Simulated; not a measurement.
C2H4F2OSi can be A, `O/C(=C\F)[SiH2]F`, or B, `F[C@@H]1CO[Si@H]1F`.

Computed with an electronic-structure code on PBE0-D4/def2-TZVP structures; ΔE is electronic, products minus reactants. CCSD(T)/CBS adds triple-zeta CCSD(T) − MP2 to the extrapolated MP2 energy (def2 sets, frozen cores). DFT in def2-TZVPP. One conformer a species, not always the lowest.

(1) Which is lower in electronic energy at CCSD(T)/CBS, and by how much? (Estimate.)

(2) Give E(B) − E(A) in kJ/mol with r2SCAN-D4, CCSD(T)/def2-TZVPP, PBE-D4, MP2/def2-TZVPP, B2PLYP, HF/def2-TZVPP, CCSD/def2-TZVPP. (An estimate is asked.)

Largest T1 diagnostic: 0.013.

## Answers

(1) Computed: B, by 109.1 kJ/mol.

(2) The calculation gave: r2SCAN-D4 -105.7, CCSD(T)/def2-TZVPP -109.1, PBE-D4 -100.2, MP2/def2-TZVPP -116.3, B2PLYP -104.4, HF/def2-TZVPP -104.4, CCSD/def2-TZVPP -111.7. None reverses the order clearly.

From PBE to PBE0 (25 % exact exchange), in def2-TZVPP and without D4, E(B) − E(A) moves by −11.3 kJ/mol. In def2-TZVPP, CCSD(T) changes the Hartree–Fock value by −4.7 kJ/mol (the triples alone add +2.7 kJ/mol) and MP2 changes it by −11.9 kJ/mol.

Wall-clock times of runs on species here (10 atoms): PBE-D4/def2-TZVPP single point (2 runs), 1.8 to 2.1 s each; CCSD(T)/def2-TZVPP single point (2 runs), 1.8 to 3.1 min each. They ran on 4 threads of Arm Neoverse V2 or Intel Xeon Platinum 8488C. The hosts were shared, and the program was a development build.
